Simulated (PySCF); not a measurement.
A species of formula C5H5NS has this rotational fingerprint, computed with PBE0/pcSseg-1 in PySCF (dipole) on a GFN2-xTB geometry, gas phase:

- Rotational constants: A = 5007, B = 1804, C = 1326 MHz
- Dipole components: |μa| = 2.87 D, |μb| = 1.15 D, |μc| = 0.00 D
- Inertial defect: 0.00 u·Å²
- κ: -0.74

Task: Which structure is it? (One computed conformer of each.)
A. `[H]/[N:1]=[CH:2]\[c:3]1[cH:4][cH:5][cH:6][s:7]1` with N1–C2–C3–C4 0°
B. `[CH2:1]=[N:2][c:3]1[cH:4][cH:5][cH:6][s:7]1` with C1–N2–C3–C4 180°
C. `[CH2:1]=[CH:2][c:3]1[cH:4][n:5][s:6][cH:7]1` with C1–C2–C3–C4 0°

Result: A. It is [H]/N=C\c1cccs1, an asymmetric top, point group Cs. The candidates at the same level (rigid rotor, commonest isotopes):

| SMILES | A (MHz) | B (MHz) | C (MHz) | μa (D) | μb (D) | μc (D) | Δ (u·Å²) | point group | rotor |
| --- | --- | --- | --- | --- | --- | --- | --- | --- | --- |
| C=Cc1cnsc1 | 7135 | 1508 | 1245 | 1.59 | 1.74 | 0.00 | 0.00 | Cs | near-prolate asymmetric top |
| C=Nc1cccs1 | 5025 | 1994 | 1427 | 0.48 | 0.76 | 0.00 | 0.00 | Cs | asymmetric top |
| [H]/N=C\c1cccs1 | 5007 | 1804 | 1326 | 2.87 | 1.15 | 0.00 | 0.00 | Cs | asymmetric top |

`C=Cc1cnsc1` has A 43 % too high; `C=Nc1cccs1` has B 11 % too high. In the right answer the mirror of this Cs structure is the ab plane, so μc vanishes by symmetry. No structure here is proved a minimum.

Run times: 3 timed runs behind this (PBE0/pcSseg-1 NMR shielding; inputs of 12 atoms) took 15 to 27 s of wall time each, on one thread (processor not recorded).
